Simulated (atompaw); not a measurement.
## Plane-wave convergence, PAW (atompaw) potential for W

- Element: W
- Generator: atompaw 4.2.0.5
- Type: PAW
- Functional: LDA (PW92)
- Relativity: scalar-relativistic
- Frozen core: [Kr] 4d10 4f14
- Valence charge: 14
- Reference configuration: 5s2 5p6 5d4 6s0 6p0 (charge +2)
- Partial waves: 5s (bound): rc 1.50 bohr; 6s (bound, empty): rc 1.60 bohr; 5p (bound): rc 1.60 bohr; 6p (bound, empty): rc 2.85 bohr; 5d (bound): rc 2.85 bohr; 5d channel at -1.37 Ry: rc 2.85 bohr
- Local potential: troulliermartins scheme with l = 3 at -0.5 Ry, radius 2.65 bohr
- Core correction: smooth core density matched at 2.75 bohr
- Augmentation charge: besselshape compensation charge, radius 2.20 bohr; PAW radius 2.85 bohr; waves and projectors: custom rrkj gramschmidtortho

The pseudo-atom Hamiltonian at the reference potential is diagonalised in spherical Bessel functions j_l(qr) that vanish at 20 bohr, with q² up to the cutoff. All-electron valence levels (Ry): 5s -7.0196, 6s -1.4433, 5p -4.3797, 6p -0.9677, 5d -1.4844.

How do the lowest levels (Ry) of each channel move with the cutoff, and are there ghosts?

| cutoff (Ry) | s #1 | s #2 | s #3 | p #1 | p #2 | d #1 | f #1 | Σ f·Δε (mRy) |
| --- | --- | --- | --- | --- | --- | --- | --- | --- |
| 8 | -6.6751 | -1.3398 | -0.5082 | -1.2967 | -0.9669 | -1.4525 | -0.3125 | 19315.2 |
| 10 | -6.8303 | -1.3780 | -0.5189 | -2.7988 | -0.9675 | -1.4785 | -0.3134 | 9888.1 |
| 15 | -6.9738 | -1.4188 | -0.5297 | -4.1444 | -0.9677 | -1.4842 | -0.3145 | 1504.9 |
| 18 | -7.0075 | -1.4318 | -0.5329 | -4.2766 | -0.9677 | -1.4843 | -0.3146 | 643.6 |
| 25 | -7.0183 | -1.4394 | -0.5346 | -4.3711 | -0.9677 | -1.4844 | -0.3147 | 54.5 |
| 30 | -7.0191 | -1.4419 | -0.5352 | -4.3784 | -0.9677 | -1.4844 | -0.3148 | 8.9 |
| 35 | -7.0192 | -1.4429 | -0.5354 | -4.3792 | -0.9677 | -1.4845 | -0.3148 | 3.9 |
| 45 | -7.0194 | -1.4432 | -0.5355 | -4.3794 | -0.9677 | -1.4845 | -0.3148 | 2.6 |
| 50 | -7.0195 | -1.4432 | -0.5355 | -4.3795 | -0.9677 | -1.4845 | -0.3148 | 1.5 |
| 60 | -7.0195 | -1.4432 | -0.5355 | -4.3797 | -0.9677 | -1.4845 | -0.3148 | 0.5 |
| 70 | -7.0195 | -1.4432 | -0.5355 | -4.3797 | -0.9677 | -1.4845 | -0.3148 | 0.4 |
| 400 | -7.0195 | -1.4433 | -0.5355 | -4.3798 | -0.9677 | -1.4845 | -0.3148 | 0.0 |

Result: no extra level below or beside the all-electron valence levels (s, p, d, f tested); 10 mRy is reached at 30 Ry and 1 mRy at 55 Ry.

The atompaw run behind this took 34 s on one thread (processor not recorded).
